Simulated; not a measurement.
Two structures of C2H9NSi, singlet, reached by relaxing down either side of one saddle point (PBE0-D4/def2-TZVP). Energies are electronic, without zero-point energy. Basis: def2-TZVPP and def2-QZVPP; cores frozen in the correlated methods. Extrapolation: Hartree–Fock as exp(−7.88 √X), correlation as X^−2.97. First:

```
atom    x (Å)    y (Å)    z (Å)
 Si1  -0.1920   0.3878   0.7122
  C2  -0.0290   2.1687   0.1829
  N3   0.2297  -0.6298  -0.6085
  C4   0.0354  -2.0635  -0.5939
  H5   1.0019  -0.3400  -1.1881
  H6   0.6392   0.1798   1.9420
  H7  -1.5917   0.0442   1.0923
  H8  -0.6793   2.3867  -0.6667
  H9  -0.2995   2.8363   1.0046
 H10   1.0004   2.4004  -0.1035
 H11  -0.0667  -2.4551  -1.6103
 H12  -0.8925  -2.2986  -0.0659
 H13   0.8440  -2.6168  -0.0974
```

Second:

```json
{"atom": "Si1", "x (Å)": "0.0015", "y (Å)": "-0.4704", "z (Å)": "1.4081"}
{"atom": "C2", "x (Å)": "0.0726", "y (Å)": "2.4741", "z (Å)": "-0.5077"}
{"atom": "N3", "x (Å)": "0.5341", "y (Å)": "-1.5554", "z (Å)": "0.3904"}
{"atom": "C4", "x (Å)": "-0.0203", "y (Å)": "-2.4388", "z (Å)": "-0.5785"}
{"atom": "H5", "x (Å)": "0.4898", "y (Å)": "1.5813", "z (Å)": "-0.9740"}
{"atom": "H6", "x (Å)": "0.9779", "y (Å)": "0.2392", "z (Å)": "2.2563"}
{"atom": "H7", "x (Å)": "-1.4096", "y (Å)": "-0.0530", "z (Å)": "1.6562"}
{"atom": "H8", "x (Å)": "0.1186", "y (Å)": "3.3047", "z (Å)": "-1.2118"}
{"atom": "H9", "x (Å)": "-0.9677", "y (Å)": "2.2955", "z (Å)": "-0.2337"}
{"atom": "H10", "x (Å)": "0.6505", "y (Å)": "2.7268", "z (Å)": "0.3818"}
{"atom": "H11", "x (Å)": "0.4069", "y (Å)": "-2.2266", "z (Å)": "-1.5661"}
{"atom": "H12", "x (Å)": "-1.1146", "y (Å)": "-2.4044", "z (Å)": "-0.6750"}
{"atom": "H13", "x (Å)": "0.2604", "y (Å)": "-3.4730", "z (Å)": "-0.3460"}
```

**Question.** Which bonds change from the first to the second?

**Answer.** C₂H₉NSi (CN[SiH2]C) → CH₅NSi ([CH3][N][SiH2]) + CH₄; bonds formed: C2–H5; bonds broken: Si1–C2, N3–H5.

**Question.** Give the saddle point's structure and its height above each. (Judge from chemistry; the value comes from the calculation.)

**Answer.** By the calculation: 3.666 eV above the first and 1.515 eV above the second (CCSD(T) at an estimated basis limit (MP2 extrapolated from triple and quadruple zeta, plus CCSD(T) − MP2 in triple zeta)).
```xyz
13
angstrom
Si -0.2672 0.1731 0.9755
C 0.1644 1.9067 -0.1468
N 0.0629 -0.7895 -0.2819
C 0.0820 -2.1584 -0.6849
H 0.2749 0.6986 -0.5598
H 0.6622 0.5025 2.1037
H -1.6450 0.4353 1.5075
H -0.2569 2.2547 -1.0934
H -0.5117 2.3290 0.6145
H 1.1651 2.3000 0.0157
H 0.2385 -2.2319 -1.7674
H -0.8588 -2.6849 -0.4696
H 0.8896 -2.7353 -0.2134
```

The T1 diagnostic stays at or below 0.015. The restricted Hartree–Fock reference is unstable towards an unrestricted one at one or more of these structures.

Labels in which every atom is bracketed show which atoms are joined, not bond orders.

For scale, one of the runs: CCSD(T)/def2-TZVPP, 261 basis functions, launched by `dft run in.yaml --threads 4 --pin off --events-out ev --progress --plain --max-ram 9574MiB`. The run took 3.8 min on 4 CPU threads of an AMD EPYC (shared host), with 6.1 GiB of host memory at its peak.
